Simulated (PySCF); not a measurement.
# Match the barriers

Saddle point of C$_{3}$H$_{8}$Si, singlet (CH₆Si ([CH3][SiH3]) + C₂H₂ (C#C) → C₃H₈Si (C=CC[SiH3]); bonds formed: C2–C7, C6–H10; bonds broken: C2–H10), PBE0-D4/def2-TZVP structure:

```xyz
12
angstrom
Si -0.8603 0.4458 0.9019
C -0.0860 -1.0883 0.0113
H -1.9310 1.2240 0.2056
H -1.7563 -0.4433 1.7795
H -0.0818 1.1056 1.9911
C 0.5273 1.1811 -0.5929
C 1.0623 0.0199 -0.9545
H 0.2884 -1.9616 0.5625
H -0.6572 -1.4399 -0.8452
H 1.2022 -0.7083 -0.0359
H 0.6962 2.0576 -1.2198
H 1.5962 -0.3926 -1.8035
```

Computed with PySCF 2.14 with density fitting (its default auxiliary sets; JK sets also for MP2 and CCSD(T)) (basis: def2-TZVPP, with def2-QZVPP for the basis limit); correlated methods freeze the cores. Extrapolation: Hartree–Fock as exp(−7.88 √X), correlation as X^−2.97. Four methods, as single points on the PBE0-D4 structures, gave these electronic barriers from the start structure: 272.9, 285.3, 328.5, 385.0 kJ/mol.

(1) The methods were, in alphabetical order, CCSD(T), HF, PBE-D4, PBE0-D4. Which gave which? (A judgement: the text doesn't fix the answer.)

T1 diagnostic: at most 0.017.

Answers

(1) The calculation gives: PBE-D4 272.9; PBE0-D4 285.3; CCSD(T) 328.5; HF 385.0 kJ/mol. For comparison, CCSD(T) at an estimated basis limit (MP2 extrapolated from triple and quadruple zeta, plus CCSD(T) − MP2 in triple zeta) gives 328.0 kJ/mol.

Labels in which every atom is bracketed show which atoms are joined, not bond orders.

For scale, one of the runs: CCSD(T)/def2-TZVPP, 247 basis functions, launched by `OMP_NUM_THREADS=4 python run.py`. Time: 17 min of wall clock on 4 CPU threads of an Arm Neoverse V2; the host was shared. Peak host memory: 4.7 GiB.
